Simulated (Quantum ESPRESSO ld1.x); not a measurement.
Species: Md LXXIX. Configuration: [Ar] 3d5.

All-electron calculation, Dirac Kohn-Sham, relativistic LDA (MacDonald-Vosko exchange, VWN5 correlation), spin-unpolarised, spherical densities, point nucleus; open shells fill j = l - 1/2 first. Program: ld1.x of Quantum ESPRESSO 7.5.

Energy parts (hartree):
| part | energy |
|---|---|
| total | -28733.77 |
| kinetic | 39103.22 |
| electron-nucleus | -70782.98 |
| Hartree | 3164.32 |
| exchange-correlation | -218.34 |

Orbitals (lengths in bohr, moments of r in powers of bohr; <r^-3> diverges for s and p1/2):
| orbital | occ. | eigenvalue (hartree) | <1/r> | <r^-3> | small-component weight |
|---|---|---|---|---|---|
| 1s1/2 | 2 | -5566.3009 | 147.2 | - | 1.59e-01 |
| 2s1/2 | 2 | -1264.3116 | 38.19 | - | 3.84e-02 |
| 2p1/2 | 2 | -1231.4126 | 37.89 | - | 3.84e-02 |
| 2p3/2 | 4 | -1006.4663 | 25.46 | 49900 | 3.13e-02 |
| 3s1/2 | 2 | -478.9525 | 14.29 | - | 1.44e-02 |
| 3p1/2 | 2 | -465.7791 | 14.13 | - | 1.43e-02 |
| 3p3/2 | 4 | -407.5332 | 10.76 | 14350 | 1.23e-02 |
| 3d3/2 | 4 | -390.3218 | 10.62 | 2618 | 1.20e-02 |
| 3d5/2 | 1 | -378.6621 | 10.02 | 1906 | 1.16e-02 |

The highest occupied level is 3d5/2 at -10303.9 eV. The density falls to 0.001 e/bohr^3 at r = 0.44 bohr. For comparison, the ionisation energy in NIST's Atomic Spectra Database is 10410 eV (theoretical). In exact Kohn-Sham theory the highest level is minus the ionisation energy, but local and semilocal functionals leave it too shallow, through self-interaction and a potential that decays too fast; potentials with the right tail come closer. Summed over all electrons, <r^2> = 0.2450 bohr^2, which gives a Langevin (diamagnetic) susceptibility term of -0.194 x 10^-6 cm^3/mol.

Run on one thread of a shared host, so times are rough (Intel(R) Xeon(R) Processor @ 2.60GHz): 0.61 s of CPU time, 0.63 s wall, 23 iterations on 2153 mesh points.

Beside tabulated values, note that spin-unpolarised runs miss the spin-polarisation part of the exchange energy of open shells.
